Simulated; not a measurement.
Values are calculated unless marked as measured or tabulated.
The mendelevium ion Md+, 100 electrons, occupied as [Rn] 5f14 (not the ground configuration).

Code: a radial shooting solver on a logarithmic mesh with Libxc functionals. Model: scalar-relativistic Kohn-Sham, r2SCAN, spin-polarised, spherical densities, finite nucleus; meta-GGA in the generalised Kohn-Sham scheme; Fermi nuclear charge, rms radius 5.9 fm (estimated from 0.836 A^(1/3) + 0.57 fm).

Energy parts (hartree):
total: -35612.4259
kinetic: 43758.7761
electron-nucleus: -91894.1096
Hartree: 13084.1625
exchange-correlation: -561.2549

Orbitals (lengths in bohr, moments of r in powers of bohr; r(max) is where P^2 peaks; r(90%) holds 90 % of the orbital's charge):
\begin{tabular}{lrrrrr}
orbital & occ. & eigenvalue (hartree) & <r^2> & r(max) & r(90%) \\ \hline
1s & 2 & -5378.778 & 0.0001988 & 0.006774 & 0.0221 \\
2s & 2 & -1045.110 & 0.002930 & 0.04153 & 0.0777 \\
2p & 6 & -835.9551 & 0.002774 & 0.03659 & 0.0779 \\
3s & 2 & -272.0570 & 0.01881 & 0.1184 & 0.188 \\
3p & 6 & -215.0518 & 0.02104 & 0.1236 & 0.202 \\
3d & 10 & -172.4636 & 0.01771 & 0.1017 & 0.190 \\
4s & 2 & -73.19099 & 0.08510 & 0.2626 & 0.392 \\
4p & 6 & -54.59901 & 0.1021 & 0.2852 & 0.432 \\
4d & 10 & -38.28535 & 0.1104 & 0.2877 & 0.457 \\
4f & 14 & -21.91874 & 0.1041 & 0.2462 & 0.459 \\
5s & 2 & -16.87498 & 0.3481 & 0.5346 & 0.786 \\
5p & 6 & -10.93827 & 0.4503 & 0.5989 & 0.899 \\
5d & 10 & -5.32277 & 0.6073 & 0.6662 & 1.06 \\
6s & 2 & -2.37940 & 1.738 & 1.126 & 1.78 \\
6p & 6 & -1.05608 & 2.950 & 1.389 & 2.36 \\
5f & 14 & -0.25016 & 1.669 & 0.8064 & 1.88 \\
\end{tabular}

The highest occupied level is 5f at -6.807 eV. Summed over all electrons, <r^2> = 57.72 bohr^2, which gives a Langevin (diamagnetic) susceptibility term of -45.7 x 10^-6 cm^3/mol. The density falls to 0.001 e/bohr^3 at r = 3.71 bohr.

The calculation behind this took 0.35 s on one thread (processor not recorded).
